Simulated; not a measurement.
**Nudged elastic band run: C$_{3}$H$_{7}$AlO**

Input:

```yaml
crystal:
  periodic: [false, false, false]
  atoms:
    - { symbol: C, position_ang: [-1.597932, -1.158489, 0.29998] }
    - { symbol: O, position_ang: [-0.621404, -0.612808, -0.59925] }
    - { symbol: C, position_ang: [0.572984, -0.153584, 0.049894] }
    - { symbol: C, position_ang: [1.451375, 0.707259, -0.903978] }
    - { symbol: Al, position_ang: [0.761806, 1.727711, 0.596433] }
    - { symbol: H, position_ang: [-2.44841, -1.464581, -0.308757] }
    - { symbol: H, position_ang: [-1.202727, -2.029931, 0.838525] }
    - { symbol: H, position_ang: [-1.916416, -0.408346, 1.037312] }
    - { symbol: H, position_ang: [1.10915, -0.971134, 0.542492] }
    - { symbol: H, position_ang: [2.477899, 0.367253, -1.035232] }
    - { symbol: H, position_ang: [0.972831, 0.86791, -1.872431] }
    - { symbol: H, position_ang: [0.517844, 3.073539, 1.389012] }
basis:
  gaussian: { orbitals: "6-31G" }
hamiltonian:
  xc: cam_b3lyp
  dispersion: d4
neb:
  order_check: false
  images: 5
  f_tol: 0.5
  max_iterations: 60
  final_atoms:
    - { symbol: C, position_ang: [-1.49893437, -0.94895812, 0.07330452] }
    - { symbol: O, position_ang: [-0.14973541, -1.41494838, 0.14593812] }
    - { symbol: C, position_ang: [0.84626017, -0.40647514, 0.27712662] }
    - { symbol: C, position_ang: [1.074042, 0.64207012, -0.86102446] }
    - { symbol: Al, position_ang: [0.78742775, 1.46902096, 0.88210893] }
    - { symbol: H, position_ang: [-2.14175519, -1.82746514, 0.1200748] }
    - { symbol: H, position_ang: [-1.72177032, -0.28737319, 0.92764309] }
    - { symbol: H, position_ang: [-1.70486191, -0.4079345, -0.85862101] }
    - { symbol: H, position_ang: [1.77167861, -0.92710344, 0.52579295] }
    - { symbol: H, position_ang: [1.97761117, 0.52426163, -1.45692603] }
    - { symbol: H, position_ang: [0.20939495, 0.76670075, -1.52177332] }
    - { symbol: H, position_ang: [0.62764256, 2.76300346, 1.78035579] }
  initial_path:
    images:
      - { positions_ang: [[-1.597932, -1.158489, 0.29998], [-0.621404, -0.612808, -0.59925], [0.572984, -0.153584, 0.049894], [1.451375, 0.707259, -0.903978], [0.761806, 1.727711, 0.596433], [-2.44841, -1.464581, -0.308757], [-1.202727, -2.029931, 0.838525], [-1.916416, -0.408346, 1.037312], [1.10915, -0.971134, 0.542492], [2.477899, 0.367253, -1.035232], [0.972831, 0.86791, -1.872431], [0.517844, 3.073539, 1.389012]] }
      - { positions_ang: [[-1.53553903, -1.03385452, 0.31715667], [-0.54644538, -0.76990087, -0.59035952], [0.63708405, -0.28143601, 0.00828868], [1.42470524, 0.68257554, -0.92369331], [0.70626703, 1.57216813, 0.65133306], [-2.42857754, -1.35996481, -0.25021104], [-1.22597176, -1.76226163, 0.994396], [-1.78589196, -0.15649832, 0.82393241], [1.27430463, -1.0604732, 0.44581517], [2.45651513, 0.45572798, -1.0355835], [0.87304784, 0.84778906, -1.85683097], [0.22750175, 2.81092765, 1.44975635]] }
      - { positions_ang: [[-1.47314605, -0.90922004, 0.33433334], [-0.47148676, -0.92699374, -0.58146905], [0.7011841, -0.40928803, -0.03331664], [1.39803547, 0.65789208, -0.94340862], [0.65072806, 1.41662526, 0.70623313], [-2.40874508, -1.25534861, -0.19166508], [-1.24921651, -1.49459225, 1.150267], [-1.65536791, 0.09534935, 0.61055282], [1.43945925, -1.1498124, 0.34913835], [2.43513126, 0.54420296, -1.035935], [0.77326468, 0.82766813, -1.84123094], [-0.0628405, 2.54831629, 1.51050069]] }
      - { positions_ang: [[-1.41075308, -0.78458555, 0.35151001], [-0.39652814, -1.0840866, -0.57257857], [0.76528416, -0.53714004, -0.07492196], [1.37136571, 0.63320861, -0.96312392], [0.59518909, 1.26108239, 0.76113319], [-2.38891263, -1.15073242, -0.13311912], [-1.27246127, -1.22692288, 1.306138], [-1.52484387, 0.34719703, 0.39717322], [1.60461388, -1.2391516, 0.25246152], [2.41374739, 0.63267793, -1.0362865], [0.67348152, 0.80754719, -1.8256309], [-0.35318275, 2.28570494, 1.57124504]] }
      - { positions_ang: [[-1.44014685, -0.83937641, 0.25877485], [-0.3142639, -1.19437386, -0.33307301], [0.79227616, -0.49358507, 0.04242757], [1.2722578, 0.63616245, -0.92909077], [0.65926864, 1.33039524, 0.80145844], [-2.30652682, -1.37630999, -0.04872115], [-1.42223095, -0.91373965, 1.17997303], [-1.58484989, 0.09548652, -0.02142485], [1.66030212, -1.13513555, 0.343572], [2.26836865, 0.59653917, -1.17649968], [0.518786, 0.79393171, -1.72434504], [-0.02624098, 2.44480445, 1.64094862]] }
      - { positions_ang: [[-1.46954061, -0.89416727, 0.16603968], [-0.23199966, -1.30466112, -0.09356744], [0.81926816, -0.45003011, 0.15977709], [1.1731499, 0.63911628, -0.89505761], [0.72334819, 1.3997081, 0.84178369], [-2.224141, -1.60188756, 0.03567683], [-1.57200064, -0.60055642, 1.05380806], [-1.6448559, -0.15622399, -0.44002293], [1.71599037, -1.03111949, 0.43468247], [2.12298991, 0.5604004, -1.31671286], [0.36409047, 0.78031623, -1.62305918], [0.30070079, 2.60390395, 1.71065221]] }
      - { positions_ang: [[-1.49893437, -0.94895812, 0.07330452], [-0.14973541, -1.41494838, 0.14593812], [0.84626017, -0.40647514, 0.27712662], [1.074042, 0.64207012, -0.86102446], [0.78742775, 1.46902096, 0.88210893], [-2.14175519, -1.82746514, 0.1200748], [-1.72177032, -0.28737319, 0.92764309], [-1.70486191, -0.4079345, -0.85862101], [1.77167861, -0.92710344, 0.52579295], [1.97761117, 0.52426163, -1.45692603], [0.20939495, 0.76670075, -1.52177332], [0.62764256, 2.76300346, 1.78035579]] }
```

Command:

```bash
$ dft run input.yaml --threads 1 --pin off --max-ram 2048MiB --backend cpu --events-out ev --progress --plain --runs-dir out
```

Output, in part (warnings, iteration lines, the closing report on the highest movable image, with atoms numbered from 0):

```
NEB end point (image 0): max|allowed force component| = 1.036e-2 eV/Å (the criterion of neb.relax_end_points is 1.000e-1)
NEB end point (image 6): max|allowed force component| = 1.396e-2 eV/Å (the criterion of neb.relax_end_points is 1.000e-1)
NEB iter   1: max|band force component| = 9.459e0 eV/Å  barrier→ = 1.8567 eV  barrier← = 1.7811 eV  Δτ_max = 0.1986 Å  (196 SCF iters)
NEB iter   2: max|band force component| = 1.752e0 eV/Å  barrier→ = 0.3212 eV  barrier← = 0.2456 eV  Δτ_max = 0.1994 Å  (156 SCF iters)
NEB iter   3: max|band force component| = 5.750e-1 eV/Å  barrier→ = 0.1828 eV  barrier← = 0.1072 eV  Δτ_max = 0.1987 Å  (161 SCF iters)
NEB iter   4: max|band force component| = 1.996e-1 eV/Å  barrier→ = 0.1407 eV  barrier← = 0.0651 eV  CI = image 3  Δτ_max = 0.0000 Å  (301 SCF iters)
Total energy: -11861.37951095 eV, -435.8976570954 hartree
Atom 0 at    -1.562163    -0.883552     0.248193 Å, force     0.037505     0.003188     0.075692 eV/Å
Atom 1 at    -0.335306    -1.146896    -0.444187 Å, force     0.055202     0.017015    -0.005501 eV/Å
Atom 2 at     0.818701    -0.433805     0.046276 Å, force    -0.198829     0.146772    -0.171902 eV/Å
Atom 3 at     1.327094     0.703452    -0.922921 Å, force     0.039237    -0.127066     0.108997 eV/Å
Atom 4 at     0.696936     1.383951     0.776544 Å, force     0.013177    -0.005142     0.013808 eV/Å
Atom 5 at    -2.340401    -1.450152    -0.258296 Å, force    -0.059764    -0.068438    -0.032767 eV/Å
Atom 6 at    -1.507251    -1.184840     1.301828 Å, force    -0.008441    -0.004689    -0.048016 eV/Å
Atom 7 at    -1.832928     0.186597     0.207563 Å, force     0.002032    -0.024056    -0.001799 eV/Å
Atom 8 at     1.596181    -1.147787     0.310279 Å, force     0.063356    -0.007183     0.069747 eV/Å
Atom 9 at     2.369309     0.607988    -1.225005 Å, force     0.011337     0.028505    -0.019976 eV/Å
Atom 10 at     0.687621     0.841199    -1.797332 Å, force    -0.021726     0.004850     0.007157 eV/Å
Atom 11 at     0.159207     2.468642     1.791058 Å, force     0.066915     0.036244     0.004559 eV/Å
Dipole moment:    -0.039949     0.307649     0.330539 e Å
```

The run converged. The threshold of 0.5 eV/Å is loose, so the images may lie well off the minimum-energy path. The order of the stationary point at the top wasn't checked. Limits of this set-up: no polarisation functions.

Final band (atoms are numbered from 1 in the order of the input):

```csv
image,path coordinate (Å),energy (eV),dihedral C1–O2–C3–Al5 (°)
0,0.00,0.000,-93
1,0.68,0.024,-75
2,1.36,0.082,-56
3,2.05,0.141,-34
4,2.73,0.117,-18
5,3.42,0.093,3
6,4.10,0.076,20
```

Run time: 120 s on 1 thread of Arm Neoverse V1 (shared host), peak memory 0.17 GiB.
